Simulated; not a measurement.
Exchange energies: the exact (Fock) value of the Kohn-Sham orbitals and density-functional approximations, in hartree. Species: Be [He] 2s2; Am [Rn] 5f7 7s2; Br20+ [Ne] 3s2 3p3. Method: non-relativistic Kohn-Sham, LDA (Slater exchange, Perdew-Wang correlation), spin-polarised, spherical densities, point nucleus; computed with a radial shooting solver on a logarithmic mesh with Libxc functionals. Every spin shell is full or empty, so the densities are truly spherical. Functionals are evaluated on that one density, not self-consistently.

functional        Be        Am     Br20+
exact       -2.63650  -454.658  -64.7549
LDA          -2.2903   -438.72   -60.117
B88          -2.6324   -454.97   -64.794
PBEsol       -2.4951   -447.10   -62.712
revPBE       -2.6449   -453.53   -64.668
RPBE         -2.6546   -453.66   -64.740
PW91         -2.6202   -454.90   -64.708
SOGGA        -2.4913   -447.07   -62.686
G96          -2.6318   -456.86   -64.921
EV93         -2.7650   -452.18   -65.283
APBE         -2.6532   -455.68   -65.102
TPSS         -2.6496   -452.57   -64.833
revTPSS      -2.6446   -450.66   -64.339
r2SCAN       -2.6304   -453.67   -64.707
Tao-Mo       -2.6538   -450.94   -64.522
MVS          -2.6277   -454.83   -64.568

Time and hardware: 3 timed runs behind this took 0.13 to 0.49 s of wall time each, on one thread (processor not recorded).
